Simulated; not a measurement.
Values are calculated unless marked as measured or tabulated.
Po16+, configuration [Xe] 4f14.

Code: a radial shooting solver on a logarithmic mesh with Libxc functionals. Model: scalar-relativistic Kohn-Sham, PBE, spin-polarised, spherical densities, finite nucleus; Fermi nuclear charge, rms radius 5.5628 fm.

Energy parts (hartree):
| part | energy |
|---|---|
| total | -22102.8583 |
| kinetic | 25152.4237 |
| electron-nucleus | -54477.1214 |
| Hartree | 7612.3106 |
| exchange-correlation | -390.4712 |

Orbitals (lengths in bohr, moments of r in powers of bohr; r(90%) holds 90 % of the orbital's charge):
| orbital | occ. | eigenvalue (hartree) | <r> | <r^2> | r(90%) |
|---|---|---|---|---|---|
| 1s | 2 | -3437.685 | 0.01554 | 0.0003356 | 0.0285 |
| 2s | 2 | -630.5456 | 0.06539 | 0.005074 | 0.102 |
| 2p | 6 | -539.8972 | 0.05967 | 0.004358 | 0.0974 |
| 3s | 2 | -162.1065 | 0.1687 | 0.03256 | 0.247 |
| 3p | 6 | -136.2794 | 0.1710 | 0.03392 | 0.256 |
| 3d | 10 | -110.7149 | 0.1550 | 0.02810 | 0.240 |
| 4s | 2 | -46.72990 | 0.3693 | 0.1538 | 0.529 |
| 4p | 6 | -38.24143 | 0.3941 | 0.1763 | 0.570 |
| 4d | 10 | -28.65280 | 0.4116 | 0.1951 | 0.611 |
| 4f | 14 | -18.11517 | 0.4205 | 0.2086 | 0.659 |
| 5s | 2 | -17.40863 | 0.7695 | 0.6592 | 1.08 |
| 5p | 6 | -14.72502 | 0.8448 | 0.7963 | 1.19 |

The highest occupied level is 5p at -400.69 eV. The density falls to 0.001 e/bohr^3 at r = 1.88 bohr. Summed over all electrons, <r^2> = 12.92 bohr^2, which gives a Langevin (diamagnetic) susceptibility term of -10.2 x 10^-6 cm^3/mol. The electron density at the nucleus is 3.488e+06 e/bohr^3 (large components only).

Run time: the calculation behind this took 0.27 s (wall time) on one thread (processor not recorded).
